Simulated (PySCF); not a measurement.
Lowest triplet excitation (TDA) (eV) of eight silicon and germanium compounds: TDA-PBE beside TDA-LC-ωPBE, computed with PySCF for isolated molecules in the bases named; differences from unrounded values. The eight are the first of their class met in an unordered collection, after screening for sound electronic states; none was chosen by its value. Each molecule has one DFT geometry for both levels.

```csv
molecule,basis,TDA-LC-ωPBE,TDA-PBE,difference
"C3H10OSi2, SMILES [C@H]1(OC[Si@@H]1C)[SiH3]",def2-SVPD,6.16,4.94,-1.22
"C4H10OSi, SMILES C[SiH2]C1COC1",def2-SVPD,6.90,5.32,-1.58
"CH5ClO2Si, SMILES CO[SiH](O)Cl",def2-SVPD,8.18,6.53,-1.65
"C4H10OSi, SMILES O1CC[C@@]1(C)[SiH3]",def2-SVPD,6.48,5.12,-1.36
"C3H11NSi2, SMILES N(C[SiH3])([SiH3])C=C",def2-SVPD,3.76,3.76,0.00
"SiCl2Br2, SMILES Cl[Si](Cl)(Br)Br",def2-SVPD,6.13,4.98,-1.15
"Si(GeH3)(H)2(OMe) (CH₈GeOSi), SMILES CO[SiH2][GeH3]",def2-SVPD,5.87,5.10,-0.77
"C4H7FSi, SMILES C[Si@H]1C=C[C@H]1F",def2-SVPD,4.14,4.29,0.15
```

TDA-PBE lies below TDA-LC-ωPBE in 6 and above it in 1 of the eight; the mean signed difference is -0.95 and the largest -1.65 eV.
